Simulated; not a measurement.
Reactions of `C[Si]O`.

Calculated with an electronic-structure code (gas phase, PBE0-D4/def2-TZVP geometries, no zero-point term in ΔE). CBS: MP2 limit from def2 TZ/QZ plus the TZ coupled-cluster correction, frozen cores. Small cases extrapolate CCSD(T) itself. Functionals use def2-TZVPP. Elements past krypton have def2 core potentials. For In outer-core shells are correlated without core-valence functions, which leaves a few kJ/mol of doubt a bond. One conformer a species, not always the lowest.

| reaction | B2PLYP (eV) | CCSD(T)/CBS(def2) (eV) |
| --- | --- | --- |
| `C[Si]O` + CH₃OH → `CO[Si]C` + H₂O | -0.01 | -0.05 |
| `C[Si]O` + NH₃ → `C[Si]N` + H₂O | 0.23 | 0.18 |
| `C[Si]O` + `[OH][In]([SH])[Cl]` → `C[Si]Cl` + `[OH][In]([OH])[SH]` | 0.93 | 0.90 |
| `C[Si]O` + `CC1CO1` → `O[SiH]` + `C[C@@H]1O[C@H]1C` | 0.31 | 0.30 |
| `C[Si]O` + `CS[Si]N` → `C[Si]SC` + `N[Si]O` | -0.15 | -0.15 |
| `C[Si]O` + `CNC` → `CN(C)[Si]O` + CH₄ | -1.32 | -1.31 |
| `C[Si]O` + H₂O → `O[Si]O` + CH₄ | -1.80 | -1.71 |
| `C[Si]O` + H₂S → `C[Si]S` + H₂O | 0.22 | 0.14 |
| `C[Si]O` + H–F → `C[Si]F` + H₂O | -0.36 | -0.34 |
| `C[Si]O` + `C[SiH2][NH][AlH2]` → `C[SiH2][N](C)[AlH2]` + `O[SiH]` | 1.00 | 0.98 |

Largest T1 diagnostic: 0.016, for `[OH][In]([OH])[SH]`.

Extrapolated directly: `C[Si]O` + H₂O → `O[Si]O` + CH₄; `C[Si]O` + H–F → `C[Si]F` + H₂O.

Wall-clock times of runs on species here (2 to 15 atoms): PBE0-D4/def2-TZVPP single point (25 runs), 0.15 to 4.4 s each; PBE0-D4/def2-TZVP vibrational analysis (20 runs), 0.8 s to 3.2 min each. They ran on 2 to 4 threads of various AMD EPYC, Arm Neoverse and Intel Xeon processors (where recorded). Some hosts were shared, and the program was a development build.
